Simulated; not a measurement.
benzotrithiophene, `c1cc2c(s1)c1ccsc1c1ccsc21`. The state is a triplet with charge 0. Geometry PBE-D4/def2-SVP, that of the neutral singlet; atoms count from 1.

```xyz
21

C    -2.583    2.078    1.250
C    -1.488    2.401    0.485
C    -0.668    1.260    0.183
C    -1.188    0.067    0.749
S    -2.661    0.380    1.632
C    -0.547   -1.195    0.584
C    -0.916   -2.495    1.073
C    -0.029   -3.474    0.695
S     1.286   -2.857   -0.268
C     0.651   -1.233   -0.177
C     1.215   -0.065   -0.766
C     2.404    0.094   -1.559
C     2.611    1.396   -1.946
S     1.375    2.477   -1.365
C     0.537    1.166   -0.571
H    -3.367    2.749    1.622
H    -1.268    3.422    0.145
H    -1.808   -2.690    1.684
H    -0.068   -4.545    0.929
H     3.076   -0.732   -1.828
H     3.434    1.796   -2.551
```

At PBE0-D4/def2-SVP a singlet of charge 0 lies 3.36 eV below the triplet at the same geometry.

Estimate the Mulliken populations from the PBE0/def2-SVP orbitals of the program.


```csv
atom,charge (e),spin (α − β)
C1,-0.08,0.53
C2,-0.02,-0.23
C3,0.05,0.42
C4,-0.13,0.60
S5,0.06,0.09
C6,0.04,-0.21
C7,0.00,0.12
C8,-0.10,-0.10
S9,0.14,0.10
C10,-0.18,0.38
C11,0.05,0.15
C12,-0.01,0.00
C13,-0.11,0.32
S14,0.14,0.05
C15,-0.15,-0.17
H16,0.07,-0.03
H17,0.03,0.01
H18,0.04,-0.01
H19,0.07,0.00
H20,0.03,0.00
H21,0.07,-0.02
```
Mulliken values depend strongly on the basis.

Where does the spin sit?

Summed by element: C 1.80, S 0.24, H -0.04, of 2 unpaired in all. Largest on single atoms: C4 0.60, C1 0.53, C3 0.42.

And the Mayer bond orders between heavy atoms (over 0.3)?

C1–C2 1.42 (1.37 Å); C1–S5 1.02 (1.74 Å); C2–C3 1.33 (1.44 Å); C3–C4 1.01 (1.42 Å); C3–C15 1.33 (1.42 Å); C4–S5 1.05 (1.75 Å); C4–C6 1.39 (1.42 Å); C6–C7 1.19 (1.44 Å); C6–C10 1.30 (1.42 Å); C7–C8 1.60 (1.37 Å); C8–S9 1.12 (1.74 Å); S9–C10 1.14 (1.75 Å); C10–C11 1.14 (1.42 Å); C11–C12 1.35 (1.44 Å); C11–C15 1.34 (1.42 Å); C12–C13 1.40 (1.37 Å); C13–S14 1.16 (1.74 Å); S14–C15 1.09 (1.75 Å).
